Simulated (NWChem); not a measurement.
System: CH7AlS; SMILES of its parts S.[CH3][AlH2]

Here is an NWChem input.

```
start job
memory heap 200 mb stack 900 mb global 1100 mb
geometry units angstroms noautoz
  Al    -0.780887    -0.806465    -0.000738
  H     -1.598252    -0.650707     1.380129
  H     -1.582848    -0.640148    -1.389434
  C      0.928112    -1.813291     0.005543
  H      1.549280    -1.618421    -0.895022
  H      0.726634    -2.907276     0.014462
  H      1.550546    -1.604670     0.902195
  S      0.119934     1.626148     0.012445
  H      1.051754     1.475783     0.997496
  H      1.058447     1.483446    -0.967474
end
basis spherical
  Al library 6-31g*
  H library 6-31g*
  C library 6-31g*
  S library 6-31g*
end
dft
  xc m06-l
  iterations 150
  mulliken
end
task dft energy
```

Output (shortened):

```
             Northwest Computational Chemistry Package (NWChem) 7.3.0
             --------------------------------------------------------

 C1  symmetry detected

                             Geometry "geometry" -> ""
                             -------------------------

 Output coordinates in angstroms (scale by  1.889725989 to convert to a.u.)

  No.       Tag          Charge          X              Y              Z
 ---- ---------------- ---------- -------------- -------------- --------------
    1 Al                  13.0000    -0.77459946    -0.81917346     0.00002027
    2 H                    1.0000    -1.58576196    -0.66735627     1.38497756
    3 H                    1.0000    -1.58605068    -0.66581049    -1.38464796
    4 C                    6.0000     0.94481004    -1.80813584    -0.00009667
    5 H                    1.0000     1.55883657    -1.60979667    -0.90479237
    6 H                    1.0000     0.75479995    -2.90412253     0.01352156
    7 H                    1.0000     1.57007029    -1.59008087     0.89233443
    8 S                   16.0000     0.10087517     1.62271155     0.00019025
    9 H                    1.0000     1.03973909     1.48531398     0.98043515
   10 H                    1.0000     1.03529681     1.48653812    -0.98455579

 Effective nuclear repulsion energy (a.u.)     138.8821253240

                                 NWChem DFT Module
                                 -----------------

 Summary of "ao basis" -> "ao basis" (spherical)
 ------------------------------------------------------------------------------
       Tag                 Description            Shells   Functions and Types
 ---------------- ------------------------------  ------  ---------------------
 Al                          6-31g*                  8       18   4s3p1d
 H                           6-31g*                  2        2   2s
 C                           6-31g*                  6       14   3s2p1d
 S                           6-31g*                  8       18   4s3p1d

            General Information
            -------------------
          SCF calculation type: DFT
          Wavefunction type:  closed shell.
          No. of atoms     :    10
          No. of electrons :    42
           Alpha electrons :    21
            Beta electrons :    21
          Charge           :     0
          Spin multiplicity:     1
          Use of symmetry is: off; symmetry adaption is: off
          Maximum number of iterations: 150
          AO basis - number of functions:    64
                     number of shells:    36
          Convergence on energy requested:  1.00D-06
          Convergence on density requested:  1.00D-05
          Convergence on gradient requested:  5.00D-04

              XC Information
              --------------
                        M06-L Method XC Functional
                         M06-L Exchange Functional  1.000
                       M06-L Correlation Potential  1.000

             Grid Information
             ----------------
          Grid used for XC integration:  medium
          Radial quadrature: Mura-Knowles
          Angular quadrature: Lebedev.
          Tag              B.-S. Rad. Rad. Pts. Rad. Cut. Ang. Pts.
          ---              ---------- --------- --------- ---------
          Al                  1.25       88           9.0       590
          H                   0.35       45          12.0       434
          C                   0.70       49          10.0       434
          S                   1.00       88          11.0       590
          Grid pruning is: on
          Number of quadrature shells:   540
          Spatial weights used:  Erf1

      Superposition of Atomic Density Guess
      -------------------------------------

 Sum of atomic energies:        -680.46221358

      Non-variational initial energy
      ------------------------------

 Total energy =    -681.435897
 1-e energy   =   -1216.126044
 2-e energy   =     395.808021
 HOMO         =      -0.331363
 LUMO         =       0.046956

     ---------------------------------------------
      Total Density - Mulliken Population Analysis
     ---------------------------------------------

    Atom       Charge   Shell Charges
 -----------   ------   -------------------------------------------------------
    1 Al  13    12.47   2.00  2.00  5.97  0.87  1.00  0.25  0.25  0.13
    2 H    1     1.20   0.48  0.71
    3 H    1     1.20   0.48  0.71
    4 C    6     7.13   2.00  0.73  2.13  0.75  1.51  0.02
    5 H    1     0.75   0.45  0.30
    6 H    1     0.75   0.45  0.30
    7 H    1     0.75   0.45  0.30
    8 S   16    16.33   2.00  2.00  5.98  1.30  3.01  0.56  1.46  0.04
    9 H    1     0.71   0.39  0.33
   10 H    1     0.71   0.39  0.33

   convergence    iter        energy       DeltaE   RMS-Dens  Diis-err
 ---------------- ----- ----------------- --------- --------- ---------
 d= 0,ls=0.0,diis     1   -682.8321178530 -8.22D+02  1.25D-02  2.46D-01
 d= 0,ls=0.0,diis     2   -682.8557174811 -2.36D-02  5.76D-03  1.28D-01
 d= 0,ls=0.0,diis     3   -682.8675874339 -1.19D-02  2.21D-03  2.31D-02
 d= 0,ls=0.0,diis     4   -682.8707704637 -3.18D-03  7.86D-04  1.39D-03
 d= 0,ls=0.0,diis     5   -682.8710509808 -2.81D-04  3.67D-04  1.07D-04
  Resetting Diis
 d= 0,ls=0.0,diis     6   -682.8710696733 -1.87D-05  8.76D-05  1.82D-05
 d= 0,ls=0.0,diis     7   -682.8710726941 -3.02D-06  3.39D-05  1.01D-06
 d= 0,ls=0.0,diis     8   -682.8710727071 -1.30D-08  1.71D-05  9.93D-07
 d= 0,ls=0.0,diis     9   -682.8710728721 -1.65D-07  1.78D-06  8.67D-09

         Total DFT energy =     -682.871072872088
      One electron energy =    -1218.968779757933
           Coulomb energy =      449.569215953646
    Exchange-Corr. energy =      -52.353634391829
 Nuclear repulsion energy =      138.882125324028

 Numeric. integr. density =       42.000004993214

[...]
```

Level: M06-L/6-31G* (spherical d). Structure relaxed at the PBE-D3(BJ)/def2-SVP level.
